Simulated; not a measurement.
Reactions of C₃H₆F₂Si (`C[SiH2]C(F)=CF`).

Calculated with an electronic-structure code (gas phase, PBE0-D4/def2-TZVP geometries, no zero-point term in ΔE). CBS: MP2 limit from def2 TZ/QZ plus the TZ coupled-cluster correction, frozen cores. This one scheme is used for every species. Double bonds are as drawn, so ΔE can hold a change between cis and trans. DFT in def2-TZVPP. def2 core potentials past Kr. For Br, Ga, I, Sn outer-core shells are correlated without core-valence functions, which leaves a few kJ/mol of doubt a bond. Scalar relativity is left out up to krypton. One conformer a species, not always the lowest. Close contacts that the SMILES don't draw, and that count in the energies: Br···B 2.47 Å in `CBCBr`.

```json
{"reaction": "`C[SiH2]/C(F)=C\\F` + `[GaH3]` → `F/C=[C](/F)[GaH2]` + `C[SiH3]`", "ωB97X-V (kJ/mol)": "-4", "PBE0-D4 (kJ/mol)": "-4", "HF/CBS(def2) (kJ/mol)": "-4", "MP2/CBS(def2) (kJ/mol)": "-10", "CCSD(T)/CBS(def2) (kJ/mol)": "-9"}
{"reaction": "`C[SiH2]/C(F)=C\\F` + `N[SiH3]` → `C[SiH2]N[SiH3]` + `F/C=C/F`", "ωB97X-V (kJ/mol)": "-54", "PBE0-D4 (kJ/mol)": "-54", "HF/CBS(def2) (kJ/mol)": "-68", "MP2/CBS(def2) (kJ/mol)": "-59", "CCSD(T)/CBS(def2) (kJ/mol)": "-58"}
{"reaction": "`C[SiH2]/C(F)=C\\F` + `CBCBr` → `CBC[SiH2]C` + `F/C=C(\\F)Br`", "ωB97X-V (kJ/mol)": "3", "PBE0-D4 (kJ/mol)": "0", "HF/CBS(def2) (kJ/mol)": "11", "MP2/CBS(def2) (kJ/mol)": "4", "CCSD(T)/CBS(def2) (kJ/mol)": "7"}
{"reaction": "`C[SiH2]/C(F)=C\\F` + HI → `F/C=C(/F)I` + `C[SiH3]`", "ωB97X-V (kJ/mol)": "60", "PBE0-D4 (kJ/mol)": "57", "HF/CBS(def2) (kJ/mol)": "68", "MP2/CBS(def2) (kJ/mol)": "52", "CCSD(T)/CBS(def2) (kJ/mol)": "57"}
{"reaction": "`C[SiH2]/C(F)=C\\F` + `[NH2][SnH3]` → `C[SiH2][NH][SnH3]` + `F/C=C/F`", "ωB97X-V (kJ/mol)": "-57", "PBE0-D4 (kJ/mol)": "-54", "HF/CBS(def2) (kJ/mol)": "-69", "MP2/CBS(def2) (kJ/mol)": "-65", "CCSD(T)/CBS(def2) (kJ/mol)": "-62"}
{"reaction": "`C[SiH2]/C(F)=C\\F` + `F[SiH]1[CH2][AlH]1` → `C[SiH2][SiH]1[CH2][AlH]1` + `FC=C(F)F`", "ωB97X-V (kJ/mol)": "183", "PBE0-D4 (kJ/mol)": "165", "HF/CBS(def2) (kJ/mol)": "203", "MP2/CBS(def2) (kJ/mol)": "206", "CCSD(T)/CBS(def2) (kJ/mol)": "195"}
{"reaction": "`C[SiH2]/C(F)=C\\F` + `CBr` → `C[SiH2]CBr` + `F/C=C/F`", "ωB97X-V (kJ/mol)": "8", "PBE0-D4 (kJ/mol)": "6", "HF/CBS(def2) (kJ/mol)": "8", "MP2/CBS(def2) (kJ/mol)": "3", "CCSD(T)/CBS(def2) (kJ/mol)": "4"}
{"reaction": "`C[SiH2]/C(F)=C\\F` + `CCO` → `CCO[SiH2]C` + `F/C=C/F`", "ωB97X-V (kJ/mol)": "-90", "PBE0-D4 (kJ/mol)": "-85", "HF/CBS(def2) (kJ/mol)": "-109", "MP2/CBS(def2) (kJ/mol)": "-93", "CCSD(T)/CBS(def2) (kJ/mol)": "-91"}
{"reaction": "`C[SiH2]/C(F)=C\\F` + PH₃ → `C[SiH2]P` + `F/C=C/F`", "ωB97X-V (kJ/mol)": "-15", "PBE0-D4 (kJ/mol)": "-24", "HF/CBS(def2) (kJ/mol)": "-15", "MP2/CBS(def2) (kJ/mol)": "-18", "CCSD(T)/CBS(def2) (kJ/mol)": "-17"}
```

Largest T1 diagnostic: 0.013, for `F/C=[C](/F)[GaH2]`.

Wall-clock times of runs on species here (2 to 16 atoms): PBE0-D4/def2-TZVPP single point (23 runs), 0.35 to 6.5 s each on 2 to 4 threads, plus one NVIDIA H100 GPU for one of the runs; wB97X-V/def2-TZVPP single point (23 runs), 0.9 to 15 s each on 2 to 4 threads, plus one NVIDIA H100 GPU for one of the runs; PBE0-D4/def2-TZVP relaxation (23 runs), 2 s to 2.2 min each on 2 to 4 threads, plus one NVIDIA H100 GPU for one of the runs; CCSD(T)/def2-TZVPP single point (23 runs), 0.8 s to 14 min each on 2 to 4 threads, plus one NVIDIA H100 GPU for one of the runs; PBE0-D4/def2-TZVP vibrational analysis (16 runs), 3.6 s to 1.9 min each on 2 to 4 threads. They ran on various AMD EPYC, Arm Neoverse and Intel Xeon processors (where recorded). Some hosts and some GPUs were shared, so the times are rough. The program was a development build.
